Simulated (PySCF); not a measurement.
Nuclear repulsion and electron count by hand

System: Cl$_{4}$Se, charge +1, doublet, geometry from GFN2-xTB (a state made from the parent by changing its charge; the spin is typed, not shown lowest). Level: DF-R2SCAN/aug-cc-pVDZ (PySCF). Sums are taken with unrounded values, so a last digit can differ.

Coordinates (Å):

```
atom         x         y         z
----  --------  --------  --------
Se1   -0.00159   0.00390   0.25123
Cl2    1.04149  -1.30760  -1.02550
Cl3    1.74308   1.41318   0.79024
Cl4   -1.02813   1.27493  -1.07873
Cl5   -1.75325  -1.38832   0.81153
```

**Question.** Work out the nuclear repulsion energy and the numbers of alpha and beta electrons.

**Answer.** In atomic units each pair adds Z_i Z_j / r_ij, with r in bohr (1 bohr = 0.529177 Å).
| pair | r (Å) | r (bohr) | Z_i Z_j | term (Eh) |
|---|---|---|---|---|
| Se1-Cl2 | 2.1067 | 3.9810 | 578 | 145.1879 |
| Se1-Cl3 | 2.3066 | 4.3589 | 578 | 132.6028 |
| Se1-Cl4 | 2.1067 | 3.9810 | 578 | 145.1879 |
| Se1-Cl5 | 2.3066 | 4.3589 | 578 | 132.6028 |
| Cl2-Cl3 | 3.3454 | 6.3219 | 289 | 45.7140 |
| Cl2-Cl4 | 3.3099 | 6.2549 | 289 | 46.2040 |
| Cl2-Cl5 | 3.3454 | 6.3219 | 289 | 45.7140 |
| Cl3-Cl4 | 3.3454 | 6.3219 | 289 | 45.7140 |
| Cl3-Cl5 | 4.4803 | 8.4666 | 289 | 34.1343 |
| Cl4-Cl5 | 3.3454 | 6.3219 | 289 | 45.7140 |
The sum is 818.7757 Eh; PySCF gives 818.7757 Eh. The atomic numbers add up to 102, so at charge +1 there are 101 electrons; multiplicity 2 means 1 unpaired, so 51 alpha and 50 beta.
